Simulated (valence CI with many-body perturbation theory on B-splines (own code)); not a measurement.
## Ladder of approximations for Md77+

Calculated by valence CI with perturbative core correlation (CI+MBPT): six valence electrons over a frozen Dirac-Fock core [Ar], radial functions for each j: 7 s, 7 p, 8 d, 6 f, 4 g, 1 h, with the one-electron correlation potential Σ1 (screened to all orders), the two-electron term Σ2, the three-electron term Σ3, Breit, model QED; selected single and double excitations, second order for the rest, scaled by the run's own slope (own B-spline code, finite nucleus).

No measured spectrum was set against this ion. As an estimate, large intervals hold to a few tenths of a per cent, small ones and those within an open d or f shell to about a per cent. Among the levels kept, up to 400 cm⁻¹ of a level comes from second order outside the variational space, and about a tenth of that is noise between levels of different J, which matters for small intervals. Only levels of the ground parity were solved; by the run's estimate the other parity begins above the list, which can be wrong where configurations are misplaced.

Each rung adds one term. CI alone is the Dirac-Coulomb CI over the frozen core; QED comes last and gives the full result, which names the levels. Energies are above (3d3/2^4 3d5/2^2) J=4 on the same rung, in eV.

Levels are named by their leading jj configuration (3d3/2^4 stands for four electrons in 3d with j = 3/2), which in mixed levels can hold well under half, so a name can repeat and another be missing. Letters in brackets count levels of one name in rising energy.

```
                    Level  CI alone      Σ1      Σ2      Σ3    Breit     QED    Full
    (3d3/2^4 3d5/2^2) J=2     11.82  +0.004  -0.503  -0.083   +2.158   0.000   13.39
    (3d3/2^4 3d5/2^2) J=0     41.44  +0.015  -0.970  -0.125   +4.793  +0.002   45.16
(3d3/2^3 3d5/2^3) J=4 [a]    297.58  +0.718  +1.299  +0.128   -5.361  +0.710  295.07
(3d3/2^3 3d5/2^3) J=3 [a]    296.94  +0.720  +1.149  +0.151   -3.840  +0.711  295.83
    (3d3/2^3 3d5/2^3) J=6    311.97  +0.721  +1.484  -0.180  -10.896  +0.709  303.81
(3d3/2^3 3d5/2^3) J=1 [a]    303.81  +0.722  +0.853  +0.061   -2.111  +0.708  304.04
    (3d3/2^3 3d5/2^3) J=5    310.93  +0.721  +1.254  +0.036   -8.435  +0.708  305.21
(3d3/2^3 3d5/2^3) J=2 [a]    320.65  +0.724  +0.576  -0.069   -4.275  +0.709  318.32
(3d3/2^3 3d5/2^3) J=3 [b]    323.60  +0.725  +0.642  +0.123   -5.610  +0.709  320.19
    (3d3/2^3 3d5/2^3) J=0    335.03  +0.726  +0.135  +0.293   -4.287  +0.706  332.60
(3d3/2^3 3d5/2^3) J=4 [b]    345.60  +0.731  +0.489  -0.041   -5.846  +0.711  341.65
(3d3/2^3 3d5/2^3) J=3 [c]    346.95  +0.730  +0.265  +0.074   -3.924  +0.708  344.81
(3d3/2^3 3d5/2^3) J=1 [b]    344.80  +0.731  +0.133  +0.120   -1.381  +0.708  345.11
(3d3/2^3 3d5/2^3) J=2 [b]    347.62  +0.734  +0.159  +0.141   -3.496  +0.713  345.87
```

The middle columns are the shifts that each term adds.

Problem. How does the ionisation energy move along the ladder, and which term matters most?

Solution. CI alone 10208, + Σ1 10210, + Σ2 10223, + Σ3 10224, + Breit 10217, + QED 10217 eV. The largest step is Σ2, 14 eV. NIST lists 10220 ± 120 eV (theoretical).

Time and hardware: the run behind this needed 2.3 min of wall time on one thread of Intel Xeon at 2.3 GHz. The host was shared, so the time is rough.
